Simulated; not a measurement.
Bk2+, 95 electrons, occupied as [Rn] 5f8.5 7p0.5 (fractional occupations, a model configuration).

Calculated with a radial shooting solver on a logarithmic mesh with Libxc functionals: scalar-relativistic Kohn-Sham, LDA (Slater exchange, Perdew-Zunger correlation), spin-unpolarised, spherical densities, point nucleus.

Energy parts (eV):
total: -872422.91
kinetic: 1053450.86
electron-nucleus: -2232693.39
Hartree: 320539.58
exchange-correlation: -13719.96

Orbitals (lengths in bohr, moments of r in powers of bohr; <r^-3> diverges for s and p1/2; r(max) is where P^2 peaks):
orbital  occ.  eigenvalue (eV)    r(max)   <1/r>      <r^2>  <r^-3>
1s          2        -132293.5  0.007341   136.0  0.0002240       -
2s          2        -25264.38   0.04438   32.06   0.003325       -
2p          6        -20552.79   0.03858   25.85   0.003070   59720
3s          2        -6498.472    0.1261   11.74    0.02133       -
3p          6        -5208.407    0.1304   10.02    0.02342   14790
3d         10        -4186.042    0.1068   9.235    0.01959    1561
4s          2        -1718.246    0.2801   5.140    0.09734       -
4p          6        -1298.196    0.3023   4.446     0.1155    4002
4d         10        -909.4989    0.3048   4.014     0.1252   388.9
4f         14        -508.6646    0.2617   3.677     0.1203   88.88
5s          2        -404.1514    0.5732   2.364     0.4026       -
5p          6        -270.5314    0.6405   2.017     0.5179    1012
5d         10        -139.5487    0.7173   1.688     0.7063   81.73
5f        8.5         -21.3771    0.8946   1.121      1.746   9.182
6s          2         -72.3318     1.207   1.004      1.945       -
6p          6         -40.9770     1.461  0.7819      3.068   157.0
7p        0.5         -11.2522     3.865  0.2935      20.10   21.16

The highest occupied level is 7p at -11.252 eV. Summed over all electrons, <r^2> = 62.39 bohr^2, which gives a Langevin (diamagnetic) susceptibility term of -49.4 x 10^-6 cm^3/mol. The density falls to 0.001 e/bohr^3 at r = 4.05 bohr.

The calculation behind this took 0.29 s on one thread of Arm Neoverse N1. The host was shared with other jobs.
